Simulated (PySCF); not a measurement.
Here is a job for PySCF.
```python
from pyscf import gto, scf, dft

mol = gto.Mole()
mol.atom = '''
    B    -0.00000000   -0.00000000   -1.16598762
    Cl    0.00000000    0.00000000    0.34293754
'''
mol.basis = 'aug-cc-pvdz'
mol.charge = 2
mol.verbose = 4
mol.build()

mf = dft.RKS(mol)
mf.xc = 'r2scan'
mf.kernel()
```

**Question.** What total energy does R2SCAN/aug-cc-pVDZ in PySCF give?

**Answer.** -483.8175 Eh

**Question.** What HOMO-LUMO gap does R2SCAN/aug-cc-pVDZ give?

**Answer.** 3.26 eV

**Question.** Give the HOMO energy at the level R2SCAN/aug-cc-pVDZ.

**Answer.** -26.68 eV

**Question.** What is the computed Mulliken (on the basis functions themselves) charges in atom order (R2SCAN/aug-cc-pVDZ)?

**Answer.** B1 0.89, Cl2 1.11

**Question.** What is the computed nuclear repulsion energy (R2SCAN/aug-cc-pVDZ)?

**Answer.** 29.8093 Eh

**Question.** Give the number of basis functions at the level R2SCAN/aug-cc-pVDZ.

**Answer.** 50
